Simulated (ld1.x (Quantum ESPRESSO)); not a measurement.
Results of a calculation; reference values are marked as such.
**Pseudopotentials across the periodic table**

Generated with ld1.x 7.5 (TM, RRKJ, ultrasoft, PAW), atompaw 4.2 or ONCVPSP 4.0.1. The cutoff is in Ry: for ld1.x and atompaw files where the sum of valence levels is converged to 10 mRy in a Bessel basis, for ONCV files where the hardest occupied wave has 1 mHa per electron of residual kinetic energy. The error is the largest all-electron minus pseudo excitation energy over each file’s own test configurations (ionisations up to +4, promotions, holes and added fractions of an electron), all of which were solved. The labels leave out finer settings (local radius, basis sizes, second energies), which also bear on the numbers. Spin-polarised tests are not counted. The rows are a selection from randomly drawn settings: files with unsolved tests, undetermined cutoffs or missed reference levels are left out.

A true bound ghost makes a file unfit for plane-wave use even where its test errors are small: the radial tests pick states by their node count and pass the ghost by.

```tsv
element	potential	cutoff (Ry)	largest error (meV)	bound ghosts
B	TM, PBEsol, scalar-relativistic, rc 1.05/2.65/2.85 (spd), local s, core correction yes, reference 2s2 2p1	45	+158	none
C	PAW, LDA (PZ), scalar-relativistic, rc 1.05/2.30 (sp), local smoothed, core correction yes, reference 2s1.75 2p2.25	21	-22	none
Mg	TM, BLYP, scalar-relativistic, rc 2.10/2.85 (sp), local smoothed, core correction yes, reference 3s1.5 3p0.5	8	-4.5	none
Cl	ultrasoft, BP86, non-relativistic, rc 1.40/1.40/1.15 (spd), local smoothed, core correction yes, reference 3s2 3p5	25	+55	none
V	TM, BLYP, scalar-relativistic, rc 2.20/2.45/1.00 (spd), local s, core correction no, reference 3d3 4s1.75 4p0	160	-164	none
Tc	PAW, BLYP, scalar-relativistic, rc 2.50/3.10/2.50 (spd), local smoothed, core correction yes, reference 4d5 5s2 5p0	15	-191	none
I	PAW, LDA (PZ), scalar-relativistic, rc 1.60/1.80/1.15 (spd), local smoothed, core correction yes, reference 4d10 5s2 5p5	120	+68	s, p
Os	TM, PBE, scalar-relativistic, rc 1.60/1.10/1.40 (spd), local s, core correction no, reference 5s2 5p6 5d6 6s0 6p0	120	+5255	none
U	TM semilocal, LDA (PZ), scalar-relativistic, rc 2.85/4.20/4.20/1.55 (spdf), local p, core correction yes, reference 5f3 6d1 7s1 7p1	100	-513	none
```

Fill in the row for O: RRKJ, PBE, scalar-relativistic, rc 0.80/1.35 (sp), local p, core correction yes, reference 2s2 2p4.

cutoff 110 Ry, largest error +1304 meV, bound ghosts: none.

Timing: 10 timed runs behind this took 0.82 to 5.1 s of wall time each (median 1.6 s), on one thread (processor not recorded).
